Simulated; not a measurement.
Reaction (ligand exchange at the Si–C bond): `C=C(Cl)[SiH2][AlH2]` + NH₃ → `N[SiH2][AlH2]` + `C=CCl`

Isolated molecules relaxed with PBE0-D4/def2-TZVP; ΔE leaves out vibrations. CBS: MP2 limit from def2 TZ/QZ plus the TZ coupled-cluster correction, frozen cores. This one scheme is used for every species. Functionals use def2-TZVPP. One conformer a species, not always the lowest. Close contacts that the SMILES don't draw, and that count in the energies: Al···Cl 2.59 Å in `C=C(Cl)[SiH2][AlH2]`.

CCSD(T)/CBS gives -3.2 kcal/mol.

Question: Another level gave -5.7 kcal/mol. Which?
A. B2PLYP/def2-TZVPP
B. SCS-MP2/def2-TZVPP
C. HF/def2-TZVPP
D. PBE/def2-TZVPP

Answer: A. B2PLYP -5.7, HF/def2-TZVPP -12.0, PBE -3.0, SCS-MP2/def2-TZVPP -4.7 kcal/mol.

Largest T1 diagnostic among the species: 0.012.

The D4 term adds +3.0 kcal/mol with B3LYP and +1.6 kcal/mol with PBE0; it sums over pairs of atoms, weighted by their polarisabilities, and B3LYP, whose exchange is more repulsive, gets the larger term. From PBE to PBE0 (25 % exact exchange), in def2-TZVPP and without D4, ΔE moves by −1.1 kcal/mol. In def2-TZVPP, CCSD(T) changes the Hartree–Fock value by +8.4 kcal/mol (the triples alone add +1.8 kcal/mol) and MP2 changes it by +9.1 kcal/mol.

B3LYP here is the variant with VWN-RPA as its local correlation; programs differ in this.

CCSD(T)/CBS has its own doubt, a few kJ/mol and more with outer-core shells, so smaller differences from it don't rank the levels.

Wall-clock times of runs on species here (4 to 11 atoms): PBE0-D4/def2-TZVPP single point (4 runs), 0.46 to 3.4 s each; PBE0-D4/def2-TZVP vibrational analysis (3 runs), 7.5 to 69 s each; PBE0-D4/def2-TZVP relaxation (4 runs), 2.4 s to 1.8 min each; CCSD(T)/def2-TZVPP single point (4 runs), 1.6 s to 2.2 min each. They ran on 2 to 4 threads of various AMD EPYC, Arm Neoverse and Intel Xeon processors. The hosts were shared with other jobs. The program was a development build.
